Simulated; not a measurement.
C$_{2}$H$_{3}$F$_{3}$Ge, SMILES `C=[CH][Ge]([F])([F])[F]`, relaxed with RKS PBE-D4/def2-SVP from a rough embedded geometry. The force threshold is 0.03 eV/Å; the program also tests the step.

The species carries charge 0 and has multiplicity 1.

Start:

```xyz
9

C     0.887   -0.148    1.364
C     0.333    0.627    0.359
Ge   -0.771   -0.143   -1.041
F    -2.096   -0.913   -0.374
F     0.199   -1.369   -1.900
F    -1.231    1.124   -2.178
H     1.459    0.305    2.107
H     0.668   -1.217    1.326
H     0.552    1.735    0.336
```

Q: How much energy does the relaxation release, and in how many steps? (Estimate.)

A: Computed: 9.24 kcal/mol, in 19 steps, 4 of them rejected.

Q: Which bonds change most? (An estimate is asked.)

A: the program gave: Ge3–F4 from 1.671 to 1.741 Å; C1–H7 from 1.042 to 1.103 Å; Ge3–F5 from 1.784 to 1.739 Å; C1–C2 from 1.385 to 1.345 Å.

Q: Give the relaxed structure. (An estimate is asked.)

A: the program gave:
```xyz
9

C     0.631   -0.012    1.464
C     0.616    0.525    0.231
Ge   -0.620   -0.152   -1.074
F    -1.577   -1.427   -0.372
F     0.124   -0.826   -2.493
F    -1.746    1.025   -1.682
H     1.328    0.352    2.239
H    -0.049   -0.831    1.748
H     1.292    1.345   -0.061
```
